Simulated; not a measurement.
Question: Ionisation ladder of hassium, from Hs to Hs2+. Each ion is in the ground configuration listed by NIST, and IE = E(next ion) - E(this ion). Method: Dirac Kohn-Sham, PBEsol, spin-unpolarised, spherical densities, point nucleus; open shells fill j = l - 1/2 first; computed with a radial shooting solver on a logarithmic mesh with Libxc functionals.

| species | configuration | IE, Delta-SCF (eV) | -e(HOMO) (eV) | HOMO |
|---|---|---|---|---|
| Hs | [Rn] 5f14 6d6 7s2 | 8.404 | 4.155 | 6d5/2 |
| Hs+ | [Rn] 5f14 6d5 7s2 | 19.589 | 12.895 | 6d5/2 |
| Hs2+ | [Rn] 5f14 6d5 7s1 | ? | 21.712 | 6d5/2 |

Estimate the withheld Delta-SCF values.

Answer: Hs2+: 27.017 eV (NIST 29.3).

Beside tabulated values, note that spin-unpolarised runs miss the spin-polarisation part of the exchange energy of open shells.

Cost: 4 timed runs behind this took 0.22 to 3.1 s of wall time each, on one thread (processor not recorded).
